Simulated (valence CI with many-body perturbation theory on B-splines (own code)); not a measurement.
# Sensitivity of CI+MBPT for Rf II

Calculated by configuration interaction combined with many-body perturbation theory (CI+MBPT): three valence electrons over a frozen Dirac-Fock core [Rn] 5f14, radial functions for each j: 6 s, 6 p, 5 d, 5 f, 1 g, with the one-electron correlation potential Σ1 (screened to all orders), the two-electron term Σ2, the three-electron term Σ3, Breit, model QED; selected single and double excitations, second order for the rest, scaled by the run's own slope (own B-spline code, finite nucleus).

With an open or low-lying d shell, typical errors are a few hundred cm⁻¹, and configurations can be misplaced against each other by 1,000 to 3,000.

The reference run has the lowest level 6d 7s2 2D_3/2 and an ionisation energy of 14.4900 eV. Its largest variational space holds 5267 state functions.

Names give the largest LS component (configuration and term), which can be under half, so a name can repeat, a term be missing and a line seem to break the LS rules; names also repeat where a configuration has a term twice.

| Level | Reference (cm⁻¹) | Shift (cm⁻¹) |
| --- | --- | --- |
| 6d 7s2 2D_5/2 | 6591 | -1664 |
| 6d2 7s 4F_3/2 | 13901 | +1858 |
| 6d2 7s 4F_5/2 | 15894 | +1294 |
| 7s2 7p 2P°_1/2 | 19094 | -4062 |
| 6d2 7s 4F_7/2 | 19405 | +189 |
| 6d2 7s 4P_1/2 | 22680 | +765 |
| 6d2 7s 4F_9/2 | 23015 | -759 |
| 6d2 7s 4P_5/2 | 24919 | +254 |
| 6d2 7s 4P_3/2 | 25460 | -34 |
| 6d2 7s 2F_5/2 | 27728 | -36 |
| 6d2 7s 2D_3/2 | 28171 | +42 |
| 6d 7s 7p 4F°_3/2 | 28706 | -2332 |

The ionisation energy moves by -1.1094 eV.

(1) Which of these changes was made?
A. highest l in the core sums 6 → 3
B. scale of Σ1 1 → 0
C. selection threshold (hartree) 2e-08 → 1e-06

Results:

(1) B. scale of Σ1 1 → 0.

Run times: 4 timed runs behind this took 44 to 72 s of wall time each, on one thread of Arm Neoverse V2. The hosts were shared with other jobs, which can slow a run.
